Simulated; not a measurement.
Reactions of C8H16O, SMILES `CCCCCCCC=O`.

Gas-phase electronic energies from the program, PBE0-D4/def2-TZVP geometries. CBS: MP2 limit from def2 TZ/QZ plus the TZ coupled-cluster correction, frozen cores. This one scheme is used for every species. DFT in def2-TZVPP. def2 core potentials past Kr. For Sb, Te outer-core shells are correlated without core-valence functions, which leaves a few kJ/mol of doubt a bond. Each species was taken in one conformer, which may not be the lowest.

```
                                                  reaction  ωB97X-V (kJ/mol)  HF/CBS(def2) (kJ/mol)  PBE0-D4 (kJ/mol)  CCSD/CBS(def2) (kJ/mol)
                   `CCCCCCCC=O` + H–F → `CCCF` + `CCCCC=O`                24                      8                31                       38
                `CCCCCCCC=O` + CH₃OH → `CCCCCCCCO` + `C=O`                25                     28                28                       23
                   `CCCCCCCC=O` + H₂O → `O=CO` + `CCCCCCC`               -52                    -58               -52                      -39
              `CCCCCCCC=O` + H₂Te → `CCC[TeH]` + `CCCCC=O`                -1                     -2                -5                       -8
         `CCCCCCCC=O` + `CCCCCC` → `CCCCCCCCCCCC` + `CC=O`                 0                     14                 1                        2
         `CCCCCCCC=O` + `CCCCCS` → `CCCCCSCCCCC` + `CCC=O`                 1                     14                -1                        4
`CCCCCCCC=O` + `[NH2][SbH2]` → `O=C[NH][SbH2]` + `CCCCCCC`               -75                    -71               -80                      -69
```

Q: Give the CCSD(T)/CBS values in the same order. (Estimate.)

A: The calculation gave: 41, 23, -39, -10, 0, 1, -71 kJ/mol.

Largest T1 diagnostic: 0.017, for `O=C[NH][SbH2]`.

Wall times of runs on species here (2 to 38 atoms): PBE0-D4/def2-TZVPP single point (20 runs), 0.15 to 12 s each on 2 to 11 threads, plus one NVIDIA H100 GPU for 8 of the runs; PBE0-D4/def2-TZVP vibrational analysis (11 runs), 0.8 s to 1.9 min each on 2 to 4 threads. They ran on various AMD EPYC, Arm Neoverse and Intel Xeon processors (where recorded). Some hosts and some GPUs were shared, and the program was a development build.
